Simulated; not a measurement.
Pa3+, 88 electrons, occupied as [Rn] 5f1.5 7s0.5 (fractional occupations, a model configuration). Method: Dirac Kohn-Sham, PBE, spin-unpolarised, spherical densities, finite nucleus; open shells fill j = l - 1/2 first; Fermi nuclear charge, rms radius 5.6995 fm; computed with a radial shooting solver on a logarithmic mesh with Libxc functionals.

Unscreened Slater integrals over Kohn-Sham orbitals (eV). Large and small components are both included. Empty in this configuration: 5f7/2.

integral,value
"F0(7s1/2,7s1/2)",7.3736
"F0(7s1/2,5f5/2)",9.1064
"G3(7s1/2,5f5/2)",0.77047
"F0(7s1/2,6p3/2)",8.7635
"G1(7s1/2,6p3/2)",1.1359
"F0(7s1/2,6p1/2)",8.9279
"G1(7s1/2,6p1/2)",0.75666
"F0(7s1/2,5f7/2)",9.0804
"G3(7s1/2,5f7/2)",0.80322
"F0(5f5/2,5f5/2)",17.263
"F2(5f5/2,5f5/2)",8.5424
"F4(5f5/2,5f5/2)",5.5354
"F0(5f5/2,6p3/2)",14.483
"F2(5f5/2,6p3/2)",6.6861
"G2(5f5/2,6p3/2)",4.7028
"G4(5f5/2,6p3/2)",3.4464
"F0(5f5/2,6p1/2)",15.648
"G2(5f5/2,6p1/2)",5.9273
"F0(5f5/2,5f7/2)",17.075
"F2(5f5/2,5f7/2)",8.4432
"F4(5f5/2,5f7/2)",5.4684
"G2(5f5/2,5f7/2)",8.4355
"G4(5f5/2,5f7/2)",5.4644
"G6(5f5/2,5f7/2)",3.9922
"F0(6p3/2,6p3/2)",13.128
"F2(6p3/2,6p3/2)",7.2220
"F0(6p3/2,6p1/2)",13.837
"G2(6p3/2,6p1/2)",7.2225
"F0(6p3/2,5f7/2)",14.384
"F2(6p3/2,5f7/2)",6.7124
"G2(6p3/2,5f7/2)",4.8223
"G4(6p3/2,5f7/2)",3.5183
"F0(6p1/2,6p1/2)",14.740
"F0(6p1/2,5f7/2)",15.522
"G4(6p1/2,5f7/2)",4.3024
"F0(5f7/2,5f7/2)",16.893
"F2(5f7/2,5f7/2)",8.3517
"F4(5f7/2,5f7/2)",5.4076
"F6(5f7/2,5f7/2)",3.9499

The run behind this took 0.28 s of wall time on one thread (processor not recorded).
